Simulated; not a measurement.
The gradient vanishes at this geometry of HfBr4 (point group Td).

```xyz
5

Hf     0.0000     0.0000     0.0000
Br     2.0278     0.0000     1.4339
Br     0.0000     2.0278    -1.4340
Br    -2.0277     0.0000     1.4340
Br     0.0000    -2.0278    -1.4340
```
Charge 0, spin multiplicity 1.

### Question
Is this stationary point a minimum or a saddle point for PBE/def2-TZVP with def2 ECPs, restricted? Give the evidence from the Hessian.

### Answer
Minimum. Vibrational wavenumbers (cm⁻¹): 60, 60, 67, 67, 67, 225, 266, 266, 266. Spin–orbit coupling is left out, which matters for heavy atoms.
